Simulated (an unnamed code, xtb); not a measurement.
# Relative energy of two isomers of C5H9BClN

Structure a: `Cl[BH2-][N+]#CCC1CC1`, a singlet. Structure b: `C=CC[B@H-](Cl)[N+]#CC`, a singlet. Both are isolated molecules in the gas phase, relaxed with PBE-D3(BJ)/def2-SVP; each stands in its lowest conformer found.

Task: Which of the two would you expect CCSD(T)/def2-SVP + ΔMP2/def2-TZVPP electronic energies to favour?

Result: Structure b; the calculation gives E(b) − E(a) = −0.673 eV.

The same difference at several levels:

```json
{"level": "PBE-D3(BJ)/def2-SVP", "geometry": "PBE-D3(BJ)/def2-SVP", "E(b) − E(a) (eV)": "−0.461", "departure from the last row (eV)": "+0.212", "job, with rough time for the two": "optimisation, 91 s"}
{"level": "HF/def2-SVP", "geometry": "PBE-D3(BJ)/def2-SVP", "E(b) − E(a) (eV)": "−0.634", "departure from the last row (eV)": "+0.039", "job, with rough time for the two": "part of the CCSD(T) run"}
{"level": "MP2/def2-SVP", "geometry": "PBE-D3(BJ)/def2-SVP", "E(b) − E(a) (eV)": "−0.505", "departure from the last row (eV)": "+0.168", "job, with rough time for the two": "part of the CCSD(T) run"}
{"level": "CCSD(T)/def2-SVP", "geometry": "PBE-D3(BJ)/def2-SVP", "E(b) − E(a) (eV)": "−0.584", "departure from the last row (eV)": "+0.089", "job, with rough time for the two": "single point"}
{"level": "CCSD(T)/def2-SVP + ΔMP2/def2-TZVPP", "geometry": "PBE-D3(BJ)/def2-SVP", "E(b) − E(a) (eV)": "−0.673", "departure from the last row (eV)": "", "job, with rough time for the two": "single point, 3.6 min"}
```

As drawn, b has 1 C=C, 1 C–B, 1 C–H in place of 3 C–C, 1 B–H. Structure a has a 3-membered ring, b no ring.

The levels shown agree on the order. The largest departure from CCSD(T)/def2-SVP + ΔMP2/def2-TZVPP is that of PBE-D3(BJ)/def2-SVP, 0.212 eV. A small imaginary or near-zero mode remains, so no thermal terms are given. Levels run at GFN2-xTB geometries aren't shown. The last row adds to CCSD(T) the change of the MP2 difference between the two basis sets, here −0.089 eV.

The correlated steps freeze 12 core orbitals. Programs: unnamed code, xtb 6.7.1; the last row on 2 threads of Intel(R) Xeon(R) Processor @ 2.70GHz on a shared host.

Wall time of the runs with 17 atoms in the input: unnamed code (10 runs), 0.55 to 78 s each. They ran on 2 threads of Intel Xeon at 2.7 GHz. The machines were shared with other jobs. The unnamed code was a development build.
